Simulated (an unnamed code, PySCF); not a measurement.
Reaction (SMILES): CC(C)C [2-methylpropane] -> [CH2]C(C)C + H atom (the C-H bond at the site shown breaks; other sites are not compared here)
Each molecule is optimised on its own at B3LYP-D3(BJ)/def2-TZVP (unnamed code), one conformer each, not searched for the lowest.

Property: bond dissociation energy (electronic energy difference), in eV. Valence correlation only, unless marked. Open shells are spin-unrestricted. Spin-orbit coupling is left out. No relativistic terms. 

```
level                          program  bond dissociation energy (eV)
-----------------------  -------------  -----------------------------
PBE/def2-TZVPD                 unnamed                           4.56
TPSSh-D3(BJ)/def2-TZVPD  PySCF + dftd3                           4.64
MP2/STO-3G                     unnamed                           5.37
RI-MP2/aug-cc-pVTZ             unnamed                           4.70
SCS-MP2/aug-cc-pVDZ            unnamed                           4.61
CCSD/6-31G*                    unnamed                           4.41
```
